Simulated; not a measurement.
Calculated with an electronic-structure code (gas phase, PBE0-D4/def2-TZVP geometries, no zero-point term in ΔE). CCSD(T)/CBS is the MP2 limit (def2-TZVPP, def2-QZVPP) plus CCSD(T) − MP2 in def2-TZVPP, frozen cores. DFT in def2-TZVPP. B3LYP here is the variant with VWN-RPA as its local correlation; programs differ in this. HSE06 is defined as in plane-wave codes. For Br, Ga outer-core shells are correlated without core-valence functions, which leaves a few kJ/mol of doubt a bond. Scalar relativity is left out up to krypton.

Reaction (ligand exchange at a Ga–C bond): `C[CH](C)[GaH2]` + HBr → `[GaH2][Br]` + `CCC`

| level | ΔE (kcal/mol) | difference from CCSD(T)/CBS |
| --- | --- | --- |
| LDA (SPW92) | -38.4 | 1.3 |
| PBE-D4 | -39.7 | 0.0 |
| revPBE-D4 | -38.6 | 1.1 |
| BLYP-D4 | -39.6 | 0.1 |
| r2SCAN-D4 | -42.0 | -2.3 |
| B97M-V | -42.2 | -2.5 |
| PBE0-D4 | -41.3 | -1.6 |
| B3LYP-D4 | -41.2 | -1.5 |
| r2SCAN0-D4 | -43.0 | -3.3 |
| HSE06-D4 | -41.4 | -1.7 |
| BHLYP-D4 | -43.6 | -3.9 |
| CAM-B3LYP-D4 | -41.3 | -1.6 |
| ωB97X-V | -41.5 | -1.8 |
| ωB97M-V | -41.1 | -1.4 |
| PBE-QIDH | -42.4 | -2.7 |
| PBE | -40.9 | -1.2 |
| revPBE | -41.6 | -1.9 |
| BLYP | -42.2 | -2.5 |
| PBE0 | -42.4 | -2.7 |
| B3LYP | -43.2 | -3.5 |
| r2SCANh | -42.8 | -3.1 |
| BHLYP | -45.1 | -5.4 |
| CAM-B3LYP | -42.5 | -2.8 |
| LC-ωPBE | -41.2 | -1.5 |
| RPA@PBE/def2-TZVPP | -38.4 | 1.3 |
| HF/def2-SVP | -47.8 | -8.1 |
| MP2/def2-SVP | -41.8 | -2.1 |
| CCSD/def2-SVP | -42.0 | -2.3 |
| CCSD(T)/def2-SVP | -41.3 | -1.6 |
| HF/def2-TZVPP | -48.7 | -9.0 |
| MP2/def2-TZVPP | -40.3 | -0.6 |
| SCS-MP2/def2-TZVPP | -41.0 | -1.3 |
| CCSD/def2-TZVPP | -41.0 | -1.3 |
| CCSD(T)/def2-TZVPP | -40.1 | -0.4 |
| HF/def2-QZVPP | -48.7 | -9.0 |
| MP2/def2-QZVPP | -40.1 | -0.4 |
| SCS-MP2/def2-QZVPP | -40.9 | -1.2 |
| HF/CBS(def2) | -48.7 | -9.0 |
| MP2/CBS(def2) | -39.9 | -0.2 |
| CCSD/CBS(def2) | -40.6 | -0.9 |
| CCSD(T)/CBS | -39.7 | 0 |

Largest T1 diagnostic among the species: 0.011.

From r2SCAN to r2SCAN0 (25 % exact exchange), in def2-TZVPP and without D4, ΔE moves by −1.0 kcal/mol. Leaving LDA and LC-ωPBE aside and taking each functional with its dispersion term where it has one, the values spread over 4.9 kcal/mol, from BHLYP-D4 to revPBE-D4. LDA lies +2.5 kcal/mol from PBE without D4.

CCSD(T)/CBS has its own doubt, a few kJ/mol and more with outer-core shells, so smaller differences from it don't rank the levels.

Wall-clock times of runs on species here (2 to 13 atoms): revPBE-D4/def2-TZVPP single point (4 runs), 0.59 to 2.1 s each; PBE0-D4/def2-TZVPP single point (4 runs), 0.5 to 3 s each; CAM-B3LYP-D4/def2-TZVPP single point (4 runs), 0.53 to 3.6 s each; r2SCAN-D4/def2-TZVPP single point (4 runs), 1.1 to 5 s each; wB97M-V/def2-TZVPP single point (4 runs), 1.5 to 12 s each; PBE0-D4/def2-TZVP vibrational analysis (4 runs), 3.5 s to 2.5 min each. They ran on 2 to 4 threads of AMD EPYC 7R13 or Arm Neoverse V2 (where recorded). Some hosts were shared, so the times are rough. The program was a development build.
